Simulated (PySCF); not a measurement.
B(H)2(Cl)(OH2) (BClH₄O), SMILES BCl.O (of its parts, which are bonded in the computed structure), neutral, multiplicity 1. Atoms are numbered in the order given.

```xyz
7

B      0.8455     0.4115     0.0000
H      1.4169     0.5975     1.0291
H      1.4169     0.5975    -1.0291
Cl    -0.1676    -1.1394     0.0000
O     -0.3078     1.6361     0.0000
H     -0.8754     1.5140     0.7770
H     -0.8754     1.5140    -0.7770
```

Geometry optimised at B3LYP-D3(BJ)/def2-TZVP.

The numbers are results of PySCF with HF/def2-TZVPD, not measurements.

Mulliken values depend strongly on the basis, most of all with diffuse functions as here. ESP charges are fitted to the potential on shells at 1.4 to 2.0 van der Waals radii. Atomic charges (e):

```tsv
atom	ESP fit	Mulliken
B1	[?]	0.26
H2	[?]	-0.03
H3	[?]	-0.03
Cl4	-0.36	-0.46
O5	-0.57	-0.53
H6	[?]	0.39
H7	[?]	0.39
```

Problem. Fill in the missing entries. (An estimate is asked for; the answer gives what the named calculation found.)

Solution. 
- B1, ESP fit: 0.25
- H2, ESP fit: -0.09
- H3, ESP fit: -0.09
- H6, ESP fit: 0.43
- H7, ESP fit: 0.43
